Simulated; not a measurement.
CH6BNSi can be A, `B[SiH2]C=N`, or B, `B[SiH2]N=C`.

Gas-phase electronic energies from the program, PBE0-D4/def2-TZVP geometries. CBS: MP2 limit from def2 TZ/QZ plus the TZ coupled-cluster correction, frozen cores. DFT in def2-TZVPP. B3LYP here is the variant with VWN-RPA as its local correlation; programs differ in this. One conformer a species, not always the lowest.

(1) Which is lower in electronic energy at CCSD(T)/CBS, and by how much? (Best estimate.)

(2) Give E(B) − E(A) in kJ/mol with CCSD/def2-TZVPP, ωB97M-V, LDA (SPW92), CCSD(T)/def2-SVP, B3LYP, CCSD(T)/def2-TZVPP, r2SCAN-D4. (Estimate.)

(3) Does the order hold for the free energy at 298.15 K (harmonic terms from PBE0-D4)? (Best estimate.)

Largest T1 diagnostic: 0.014.

Results:

(1) The calculation gave: B, by 43.4 kJ/mol.

(2) Computed: CCSD/def2-TZVPP -45.2, ωB97M-V -44.4, LDA (SPW92) -35.9, CCSD(T)/def2-SVP -39.9, B3LYP -45.1, CCSD(T)/def2-TZVPP -43.2, r2SCAN-D4 -41.3. None reverses the order clearly.

(3) Computed: Yes: G(B) − G(A) = -44.3 kJ/mol, for one conformer each.

At CCSD(T), def2-SVP lies +3.5 kJ/mol from the extrapolated value and def2-TZVPP +0.2 kJ/mol. From PBE to PBE0 (25 % exact exchange), in def2-TZVPP and without D4, E(B) − E(A) moves by −5.3 kJ/mol.

Wall times of runs on species here (10 atoms): PBE0-D4/def2-TZVPP single point (2 runs), 2.6 to 2.7 s each; PBE0-D4/def2-TZVP vibrational analysis (2 runs), 1.8 to 2 min each. They ran on 2 threads of AMD EPYC 7B13 or Arm Neoverse V2. The hosts were shared, so the times are rough. The program was a development build.
